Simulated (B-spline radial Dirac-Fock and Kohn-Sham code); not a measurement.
## Neutral protactinium: differential elastic cross section for electrons at 11.9 keV

Level of theory: relativistic (Dirac) partial waves in the static field of the Dirac-Fock atom with Furness-McCarthy exchange, without polarisation or absorption potentials; a radial atomic solver.

Input file task.json (cfg lists n, l and occupation; rrms is the nuclear radius in fm):

```json
{"items": [{
  "Z": 91,
  "q": 0,
  "cfg": [[1, 0, 2], [2, 0, 2], [2, 1, 6], [3, 0, 2], [3, 1, 6], [3, 2, 10], [4, 0, 2], [4, 1, 6], [4, 2, 10], [4, 3, 14], [5, 0, 2], [5, 1, 6], [5, 2, 10], [5, 3, 2], [6, 0, 2], [6, 1, 6], [6, 2, 1], [7, 0, 2]],
  "A": 231,
  "rrms": 5.6995,
  "do": "elastic",
  "energies": [[11900.0, 0]],
  "theta": [0, 0.5, 1, 2, 4, 8, 12, 16, 24, 32, 45, 60, 75, 90, 105, 120, 135, 150, 165, 180]
}]}
```

Run with: `python xray2_run.py task.json out`

```
θ (°)  dσ/dΩ (a₀²/sr)  Sherman function
    0             911             0.000
  0.5             788             0.000
    1             542             0.000
    2             209             0.000
    4            45.1             0.000
    8            6.20             0.000
   12            1.85             0.001
   16           0.797             0.005
   24           0.238             0.009
   32           0.108            -0.010
   45          0.0436            -0.053
   60          0.0208             0.020
   75          0.0111             0.190
   90         0.00628             0.216
  105         0.00475            -0.102
  120         0.00568            -0.354
  135         0.00812            -0.319
  150          0.0109            -0.205
  165          0.0130            -0.097
  180          0.0138             0.000
```

The total elastic cross section is 4.19 a₀², the first transport cross section 0.152 a₀² and the second, weighted with (3/2) sin²θ, 0.237 a₀². The mean deflection is ⟨1 − cos θ⟩ = 0.0364, and 1.1 % of the collisions scatter beyond 90°.

On this grid of angles the cross section has a minimum near 105°.

Values without a named source are computed, but for edge energies of neutral atoms, which are taken from tables.
